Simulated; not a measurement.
Isolated molecules relaxed with PBE0-D4/def2-TZVP; ΔE leaves out vibrations. CBS: MP2 limit from def2 TZ/QZ plus the TZ coupled-cluster correction, frozen cores. This one scheme is used for every species. DFT in def2-TZVPP. B3LYP here is the variant with VWN-RPA as its local correlation; programs differ in this. One conformer a species, not always the lowest.

`BCBCC` + CH₄ → `CBCC` + `BC`  (formal exchange of groups at a B–C bond)

**Question.** Is it downhill or uphill in electronic energy at CCSD(T)/CBS, and by how much? (An estimate is asked.)

**Answer.** The program gave: Uphill: ΔE = +20.8 kJ/mol.

**Question.** What do these levels give: B3LYP-D4, B2PLYP, B3LYP, CCSD(T)/def2-TZVPP, MP2/CBS(def2), CCSD/CBS(def2)? (Estimate.)

**Answer.** Computed: B3LYP-D4 19.2, B2PLYP 19.1, B3LYP 17.4, CCSD(T)/def2-TZVPP 20.9, MP2/CBS(def2) 22.3, CCSD/CBS(def2) 18.9 kJ/mol.

Largest T1 diagnostic among the species: 0.011.

In def2-TZVPP, CCSD(T) changes the Hartree–Fock value by +7.8 kJ/mol (the triples alone add +1.9 kJ/mol) and MP2 changes it by +9.4 kJ/mol.

Wall-clock times of runs on species here (5 to 15 atoms): PBE0-D4/def2-TZVPP single point (4 runs), 0.25 to 3.3 s each; CCSD(T)/def2-TZVPP single point (4 runs), 0.55 s to 13 min each. They ran on 2 to 4 threads of Arm Neoverse V1 (where recorded). Some hosts were shared, and the program was a development build.
